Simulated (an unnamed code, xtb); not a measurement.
One start, two levels: [SiBr3]−, start shape: T-shaped.

```xyz
4

Si     0.0308    -0.4292     0.3940
Br     0.7519     1.0993     2.0028
Br    -0.6903    -1.9577    -1.2149
Br    -0.0924     1.2875    -1.1818
```
Charge -1, spin multiplicity 1.

With GFN2-xTB as run in xtb the first stationary point (first-order saddle, 103i cm⁻¹; C2v, T-shaped, probably held by the symmetry of the start) lies 16.8 kcal/mol below the start; after following the imaginary mode down by a further 18.0 kcal/mol, the intended bonds are there, in a shape that is pyramidal, angles summing to 295°; point group C3v.

Problem. What does PBE0/def2-TZVPD, restricted as run in the unnamed code give from the same start?

Solution. The same connectivity: the first stationary point (first-order saddle, 132i cm⁻¹; C2v, T-shaped, probably held by the symmetry of the start) lies 10.8 kcal/mol below the start; after following the imaginary mode down by a further 25.5 kcal/mol, the intended bonds are there, in a shape that is pyramidal, angles summing to 296°; point group C3v.
Bond lengths (Å): Si1–Br2 2.382, Si1–Br3 2.382, Si1–Br4 2.382; angles (°): Br2–Si1–Br3 98.5, Br2–Si1–Br4 98.5, Br3–Si1–Br4 98.5.  Bonds are judged by distance (1.2 times the sum of covalent radii, 1.32 for bridging hydrogen, 1.5 where pieces are held stiffly; atoms across a flat four-ring of two O, N, S or halogen bridges, and doubly bridged s-block atoms, are not joined).
